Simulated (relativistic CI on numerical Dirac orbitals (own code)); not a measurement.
**Ds¹⁸⁺: computed level list**

Method of calculation: Dirac-Coulomb-Breit CI, KLI orbitals optimised for each configuration, model QED, unscaled Slater integrals (own radial code, finite nucleus).

Configurations in the expansion (outside the closed core [Xe] 4f14 5d10): 5f6.6s2.6p6, 5f8.6p6, 5f7.6s.6p6, 5f8.6s2.6p4, 5f8.6s.6p5, 5f5.6s2.6p6.7s, 5f4.6s2.6p6.7s2, 5f5.6s2.6p6.8s. Levels of other configurations are missing.

| No. | Configuration | Term | J | E (cm⁻¹) | % | Next component (%) | Lifetime (s) |
| --- | --- | --- | --- | --- | --- | --- | --- |
| 1 | 5f8.6s2.6p4 | 7H | 8 | 0.0 | 36 | 29 9G |  |
| 2 | 5f8.6s2.6p4 | 5G | 6 | 6676.9 | 28 | 27 7F | 5.37e+04 |
| 3 | 5f8.6s2.6p4 | 7G | 7 | 9730.4 | 32 | 25 5H | 1.09e+00 |
| 4 | 5f8.6s2.6p4 | 5G | 6 | 13996.1 | 24 | 24 7F | 2.64e+00 |
| 5 | 5f8.6s2.6p4 | 5D | 4 | 15676.1 | 23 | 18 3F |  |
| 6 | 5f8.6s2.6p4 | 5F | 5 | 19270.6 | 25 | 17 7D | 7.20e-01 |
| 7 | 5f8.6s2.6p4 | 3D | 3 | 22580.4 | 18 | 14 5P | 7.92e-01 |
| 8 | 5f8.6s2.6p4 | 5F | 5 | 24020.5 | 25 | 16 3G | 1.08e-01 |
| 9 | 5f8.6s2.6p4 | 5D | 4 | 26645.3 | 17 | 15 3F | 1.43e+00 |
| 10 | 5f8.6s2.6p4 | 3P | 2 | 29609.7 | 15 | 12 3D | 5.28e-01 |
| 11 | 5f8.6s2.6p4 | 9G | 7 | 31701.2 | 30 | 22 7H | 8.88e-04 |
| 12 | 5f8.6s2.6p4 | 5D | 4 | 33580.0 | 15 | 15 3F | 3.02e-02 |
| 13 | 5f8.6s2.6p4 | 3D | 3 | 36851.6 | 14 | 12 7D | 3.17e-02 |
| 14 | 5f8.6s2.6p4 | 3D | 2 | 37200.8 | 14 | 13 3F | 1.49e-01 |
| 15 | 5f8.6s2.6p4 | 5P | 1 | 40806.7 | 21 | 17 7D | 1.75e-01 |
| 16 | 5f8.6s2.6p4 | 7F | 5 | 41839.3 | 20 | 18 7G | 5.63e-04 |
| 17 | 5f8.6s2.6p4 | 5G | 6 | 42242.2 | 19 | 15 9F | 1.63e-03 |
| 18 | 5f8.6s2.6p4 | 9G | 8 | 45317.7 | 19 | 15 3K | 4.33e-04 |
| 19 | 5f8.6s2.6p4 | 5D | 4 | 46733.8 | 21 | 15 3F | 5.16e-03 |
| 20 | 5f8.6s2.6p4 | 7D | 2 | 47293.7 | 13 | 13 7P | 1.22e-02 |
| 21 | 5f8.6s2.6p4 | 3P | 0 | 47769.0 | 41 | 36 5D | 5.83e+00 |
| 22 | 5f8.6s2.6p4 | 7F | 6 | 48480.2 | 17 | 16 5G | 1.12e-03 |
| 23 | 5f8.6s2.6p4 | 5F | 3 | 50621.1 | 15 | 11 5D | 5.46e-04 |
| 24 | 5f8.6s2.6p4 | 7F | 5 | 50758.5 | 20 | 13 5G | 5.99e-04 |
| 25 | 5f8.6s2.6p4 | 7G | 7 | 52707.0 | 18 | 10 3K | 3.57e-04 |
| 26 | 5f8.6s2.6p4 | 5G | 4 | 53291.8 | 11 | 11 7D | 6.57e-04 |
| 27 | 5f8.6s2.6p4 | 7F | 6 | 53967.0 | 21 | 11 7G | 3.50e-04 |
| 28 | 5f8.6s2.6p4 | 3F | 2 | 55449.8 | 14 | 12 5G | 7.33e-04 |
| 29 | 5f8.6s2.6p4 | 5F | 5 | 57412.8 | 12 | 11 5I | 4.99e-04 |
| 30 | 5f8.6s2.6p4 | 5H | 6 | 58921.6 | 11 | 11 7F | 4.88e-04 |

Energies count from the lowest computed level; lifetimes are radiative, by E1, M1, E2, M2 decay to levels of this space only; some are left blank where a channel outside the calculation adds to the decay or the decay crosses a small, uncertain gap.

The mean weight of the leading LS term, summed over parents, in these 30 levels is 20 %, and that of the leading jj configuration (from the same eigenvectors) 68 %, so jj coupling describes them better and the LS labels are nominal.

At this charge energies of transitions that change n are usually good to better than 1 %, and those within a shell (Δn = 0) to a few per cent. Terms inside the open d or f shell come out 10 to 20 % too wide with unscaled integrals. The computed lowest level isn't the tabulated ground level, which NIST ASD gives as 5f6 7F0.

LS names give the leading component of a level, which can be under half, so a name can repeat, a term be missing and a line seem to break the LS rules.

Run time: the calculation behind this took 26 s (wall time) on one thread (processor not recorded).
